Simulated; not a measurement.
The polonium ion Po13+, configuration [Xe] 4f14 5d3.

All-electron calculation, scalar-relativistic Kohn-Sham, SCAN, spin-polarised, spherical densities, finite nucleus; open shells are filled with parallel spins first (spin-orbit coupling, left out, can overturn this in heavy ions); meta-GGA in the generalised Kohn-Sham scheme; Fermi nuclear charge, rms radius 5.5628 fm. Program: a radial shooting solver on a logarithmic mesh with Libxc functionals.

Energy parts (eV):
part                       energy
total                  -602379.49
kinetic                 685423.50
electron-nucleus      -1490029.21
Hartree                 212986.79
exchange-correlation    -10760.58

Orbitals (lengths in bohr, moments of r in powers of bohr; r(max) is where P^2 peaks):
| orbital | occ. | eigenvalue (eV) | r(max) | <r^4> | <1/r> |
|---|---|---|---|---|---|
| 1s up | 1 | -93564.60 | 0.009479 | 3.138e-07 | 105.2 |
| 1s down | 1 | -93564.58 | 0.009479 | 3.138e-07 | 105.2 |
| 2s up | 1 | -17119.74 | 0.05521 | 0.00004475 | 24.75 |
| 2s down | 1 | -17119.36 | 0.05521 | 0.00004475 | 24.75 |
| 2p up | 3 | -14639.55 | 0.04622 | 0.00003778 | 21.54 |
| 2p down | 3 | -14639.15 | 0.04622 | 0.00003778 | 21.54 |
| 3s up | 1 | -4351.245 | 0.1556 | 0.001594 | 9.177 |
| 3s down | 1 | -4351.072 | 0.1556 | 0.001593 | 9.177 |
| 3p up | 3 | -3641.429 | 0.1563 | 0.001802 | 8.249 |
| 3p down | 3 | -3641.208 | 0.1563 | 0.001802 | 8.249 |
| 3d up | 5 | -2937.466 | 0.1276 | 0.001388 | 7.717 |
| 3d down | 5 | -2937.078 | 0.1276 | 0.001388 | 7.717 |
| 4s up | 1 | -1201.513 | 0.3493 | 0.03399 | 3.963 |
| 4s down | 1 | -1200.824 | 0.3494 | 0.03395 | 3.961 |
| 4p up | 3 | -967.5678 | 0.3690 | 0.04569 | 3.556 |
| 4p down | 3 | -966.9142 | 0.3691 | 0.04556 | 3.555 |
| 4d up | 5 | -702.4313 | 0.3741 | 0.06007 | 3.204 |
| 4d down | 5 | -701.6302 | 0.3742 | 0.05970 | 3.206 |
| 4f up | 7 | -412.3288 | 0.3338 | 0.08433 | 2.835 |
| 4f down | 7 | -411.3728 | 0.3338 | 0.08272 | 2.840 |
| 5s up | 1 | -402.9390 | 0.7441 | 0.6568 | 1.743 |
| 5s down | 1 | -398.6946 | 0.7415 | 0.6490 | 1.751 |
| 5p up | 3 | -331.9154 | 0.8193 | 0.9870 | 1.545 |
| 5p down | 3 | -327.1840 | 0.8177 | 0.9749 | 1.553 |
| 5d up | 3 | -246.8903 | 0.9244 | 1.751 | 1.321 |

The highest occupied level is 5d up at -246.89 eV. The density falls to 0.001 e/bohr^3 at r = 2.13 bohr. The electron density at the nucleus is 3.486e+06 e/bohr^3 (large components only). The spin density at the nucleus is -27.18 e/bohr^3 (1s -1.38, 2s -1.89, 3s -0.21, 4s 11.73, 5s -35.43). Spin moment in Bohr magnetons: 3.

Empty levels of this run are not shown, since the potential may be unsettled where no density lies.

Time and hardware: the calculation behind this needed 0.31 s of wall time on one thread (processor not recorded).
